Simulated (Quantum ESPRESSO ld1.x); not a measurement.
Species: Ra30+. Configuration: [Kr] 4d10 4f12. All-electron calculation, Dirac Kohn-Sham, revPBE, spin-unpolarised, spherical densities, point nucleus; open shells are shared between the two j in proportion to 2j + 1. Program: ld1.x of Quantum ESPRESSO 7.5.

X-ray form factor f0, the Fourier transform of the density (f0(0) = 58):

| sin(theta)/lambda (1/angstrom) | f0 (electrons) |
|---|---|
| 0.05 | 57.908 |
| 0.1 | 57.631 |
| 0.15 | 57.176 |
| 0.2 | 56.546 |
| 0.25 | 55.753 |
| 0.3 | 54.805 |
| 0.4 | 52.502 |
| 0.5 | 49.754 |
| 0.6 | 46.693 |
| 0.8 | 40.160 |
| 1 | 33.837 |
| 1.25 | 27.151 |
| 1.5 | 22.206 |
| 2 | 16.587 |

Run time: the run behind this took 0.78 s of wall time on one thread (processor not recorded).
